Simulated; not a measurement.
Consider the silylene formation by 1,1-elimination: `C[SiH2]N[SiH2]Cl` → `C[SiH2]N` + `[SiH]Cl`.

Gas-phase electronic energies from the program, PBE0-D4/def2-TZVP geometries. CBS: MP2 limit from def2 TZ/QZ plus the TZ coupled-cluster correction, frozen cores. This one scheme is used for every species. Functionals use def2-TZVPP. B3LYP here is the variant with VWN-RPA as its local correlation; programs differ in this. Each species was taken in one conformer, which may not be the lowest.

| level | ΔE (kcal/mol) | difference from CCSD(T)/CBS |
| --- | --- | --- |
| revPBE-D4 | 62.0 | -3.3 |
| B3LYP-D4 | 63.2 | -2.1 |
| CAM-B3LYP-D4 | 65.8 | 0.5 |
| ωB97M-V | 63.4 | -1.9 |
| PBE-QIDH | 68.7 | 3.4 |
| PBE0 | 63.6 | -1.7 |
| r2SCANh | 68.0 | 2.7 |
| BHLYP | 63.6 | -1.7 |
| CAM-B3LYP | 63.0 | -2.3 |
| RPA@PBE/def2-TZVPP | 60.0 | -5.3 |
| HF/def2-TZVPP | 63.0 | -2.3 |
| MP2/def2-TZVPP | 69.0 | 3.7 |
| SCS-MP2/def2-TZVPP | 66.4 | 1.1 |
| CCSD/def2-TZVPP | 63.6 | -1.7 |
| HF/def2-QZVPP | 63.2 | -2.1 |
| MP2/CBS(def2) | 70.1 | 4.8 |
| CCSD(T)/CBS | 65.3 | 0 |

Largest T1 diagnostic among the species: 0.013.

At CCSD(T), def2-SVP lies −3.1 kcal/mol from the extrapolated value and def2-TZVPP −1.2 kcal/mol. The D4 term adds +4.6 kcal/mol with B3LYP and +2.6 kcal/mol with PBE0; it sums over pairs of atoms, weighted by their polarisabilities, and B3LYP, whose exchange is more repulsive, gets the larger term.

CCSD(T)/CBS has its own doubt, a few kJ/mol and more with outer-core shells, so smaller differences from it don't rank the levels.

Wall times of runs on species here (3 to 13 atoms): CCSD(T)/def2-SVP single point (3 runs), 0.55 to 7.5 s each on 2 to 4 threads; CAM-B3LYP-D4/def2-TZVPP single point (3 runs), 2.6 to 6 s each on 2 to 4 threads; CCSD(T)/def2-QZVPP single point, 16 s on 2 threads; PBE0-D4/def2-TZVP vibrational analysis (3 runs), 11 s to 4.1 min each on 2 to 4 threads. The processor was Arm Neoverse V1 (where recorded). Some hosts were shared with other jobs. The program was a development build.
